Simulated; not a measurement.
Species: Ra16+. Configuration: [Xe] 4f14 5d4 (the NIST ground configuration). Method: scalar-relativistic Kohn-Sham, r2SCAN, spin-polarised, spherical densities, finite nucleus; open shells are filled with parallel spins first (spin-orbit coupling, left out, can overturn this in heavy ions); meta-GGA in the generalised Kohn-Sham scheme; Fermi nuclear charge, rms radius 5.7211 fm; computed with a radial shooting solver on a logarithmic mesh with Libxc functionals.

Unscreened Slater integrals over Kohn-Sham orbitals (eV). They are taken over the spin-up orbitals.

\begin{tabular}{lr}
integral & value \\ \hline
F0(5d,5d) & 27.687 \\
F2(5d,5d) & 14.872 \\
F4(5d,5d) & 10.250 \\
F0(5d,5p) & 29.198 \\
F2(5d,5p) & 15.528 \\
G1(5d,5p) & 19.411 \\
G3(5d,5p) & 12.361 \\
F0(5d,5s) & 30.281 \\
G2(5d,5s) & 13.976 \\
F0(5d,4f) & 34.626 \\
F2(5d,4f) & 9.9531 \\
F4(5d,4f) & 4.9625 \\
G1(5d,4f) & 2.9666 \\
G3(5d,4f) & 3.1042 \\
G5(5d,4f) & 2.5905 \\
F0(5p,5p) & 31.098 \\
F2(5p,5p) & 16.918 \\
F0(5p,5s) & 32.509 \\
G1(5p,5s) & 21.867 \\
F0(5p,4f) & 38.039 \\
F2(5p,4f) & 12.195 \\
G2(5p,4f) & 3.9427 \\
G4(5p,4f) & 3.5856 \\
F0(5s,5s) & 34.236 \\
F0(5s,4f) & 41.138 \\
G3(5s,4f) & 4.9385 \\
F0(4f,4f) & 64.444 \\
F2(4f,4f) & 33.063 \\
F4(4f,4f) & 21.307 \\
F6(4f,4f) & 15.502 \\
\end{tabular}

Derived for the open shells (J is the average intra-shell exchange parameter used in DFT+U). 5d: Racah B = F2/49 - 5 F4/441 = 0.1873 eV, C = 35 F4/441 = 0.8135 eV, C/B = 4.34, F4/F2 = 0.689, J = (F2 + F4)/14 = 1.794 eV.

The run behind this took 0.28 s of wall time on one thread (processor not recorded).
